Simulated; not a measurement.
Start from `CO[Si](C)(O)Cl` and change one atom or group to get `CO[Si](O)([SiH3])Cl`.

PBE0-D4/def2-TZVP geometries, multiplicity 1. Each molecule was computed in one conformer, which needn't be the lowest.

| property | `CO[Si](C)(O)Cl` |
| --- | --- |
| LUMO energy (PBE/def2-TZVPP) / eV | -0.02 |
| HOMO energy (B3LYP/def2-TZVPP) / eV | -8.22 |
| size of the dipole moment (PBE/def2-TZVPP) / D | 1.33 |
| LUMO energy (PBE0/def2-TZVPP) / eV | 0.86 |
| HOMO–LUMO gap (PBE/def2-TZVPP) / eV | 6.87 |
| LUMO energy (ωB97M-V/def2-TZVPP) / eV | 2.32 |

(1) Give the same properties after the change, and the shifts. (Estimate.)

Answers

(1) Computed: 
```
                                      property  `CO[Si](O)([SiH3])Cl`  shift
             LUMO energy (PBE/def2-TZVPP) / eV                  -0.82  -0.80
           HOMO energy (B3LYP/def2-TZVPP) / eV                  -7.87   0.35
size of the dipole moment (PBE/def2-TZVPP) / D                   1.45   0.12
            LUMO energy (PBE0/def2-TZVPP) / eV                   0.06  -0.80
           HOMO–LUMO gap (PBE/def2-TZVPP) / eV                   5.95  -0.92
         LUMO energy (ωB97M-V/def2-TZVPP) / eV                   1.82  -0.50
```

With PBE0 the HOMO rises by 0.39 eV and the LUMO falls by 0.80 eV, so the gap narrows by about 1.19 eV. PBE moves the HOMO by 0.12 eV and ωB97M-V by 0.65 eV. Dipoles are sizes alone; their direction can turn.

B3LYP here is the variant with VWN-RPA as its local correlation; programs differ in this.

Positive LUMOs are unbound, so they and the gaps depend on the basis.

Wall times of runs on species here (13 atoms): PBE0-D4/def2-TZVPP single point (2 runs), 3.6 to 5.5 s each; wB97M-V/def2-TZVPP single point (2 runs), 7.5 to 11 s each; PBE0-D4/def2-TZVP relaxation (2 runs), 44 to 53 s each. They ran on one NVIDIA H100 GPU, with 2 threads of AMD EPYC 7R13. The hosts and some GPUs were shared, so the times are rough. The program was a development build.
